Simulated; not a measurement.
Series: metal phthalocyanines. Isolated molecules, 0 K electronic values unless said otherwise. Each species was relaxed from one start; no search for lower structures was made at this level. Multiplicities of some members were assumed. In the def2 sets, heavy atoms carry core potentials.

A: Pd, multiplicity 1 (Pd phthalocyanine)
B: chloroaluminium, multiplicity 1
C: Zn, multiplicity 1 (Zn phthalocyanine)

**Question.** Rank these by HOMO–LUMO gap (lowest first), as PBE0-D3(BJ)/def2-SVP // PBE-D3(BJ)/def2-SVP gives it.

**Answer.** B (2.29 eV), C (2.37 eV), A (2.47 eV)
